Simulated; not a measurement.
Charge is removed step by step from the 4f (averaged over the sub-levels emptied) level of Dy2+, starting from [Xe] 4f10. Method: Dirac Kohn-Sham, PBE, spin-unpolarised, spherical densities, point nucleus; open shells are shared between the two j in proportion to 2j + 1; computed with a radial shooting solver on a logarithmic mesh with Libxc functionals. At the starting occupation the eigenvalue is -17.046 eV. Estimate the energy to remove one whole electron from this level, the eigenvalue at the end, and how far E(n) bends from a straight line.

Answer. Delta-SCF 25.578 eV; final eigenvalue -34.629 eV; the deviation from the straight line is -2.201 eV at 0.5 electron removed, the largest on the grid computed. Slater's transition state (half an electron removed) gives 25.449 eV. Integrating minus the eigenvalue over the occupation (Janak's theorem) gives 25.578 eV. The mean slope of the eigenvalue, de/dn, is 17.6 eV per electron. Ionisation energy of Dy2+ in the NIST Atomic Spectra Database: 22.89 eV (semi-empirical).

Beside tabulated values, note that spin-unpolarised runs miss the spin-polarisation part of the exchange energy of open shells.

Timing: 11 timed runs behind this took 0.16 to 0.17 s of wall time each (median 0.16 s), on one thread (processor not recorded).
